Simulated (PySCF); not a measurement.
HO (SMILES [OH]), doublet, geometry from GFN2-xTB.

PySCF was given this input:
```python
from pyscf import gto, scf, dft

mol = gto.Mole()
mol.atom = '''
    O    -0.000000   -0.000000   -0.107036
    H     0.000000    0.000000    0.856289
'''
mol.basis = 'aug-cc-pvdz'
mol.charge = 0
mol.spin = 1
mol.verbose = 4
mol.build()

mf = dft.UKS(mol)
mf.xc = 'camb3lyp'
mf.kernel()
```

Predict the total energy from PySCF with CAMB3LYP/aug-cc-pVDZ.

-75.7226 Eh

What HOMO energy does CAMB3LYP/aug-cc-pVDZ give?

-10.84 eV

What number of basis functions does CAMB3LYP/aug-cc-pVDZ give?

32

Predict the <S^2> from CAMB3LYP/aug-cc-pVDZ.

0.752

These values belong to the state on which the SCF converged, which isn't shown to be the lowest.
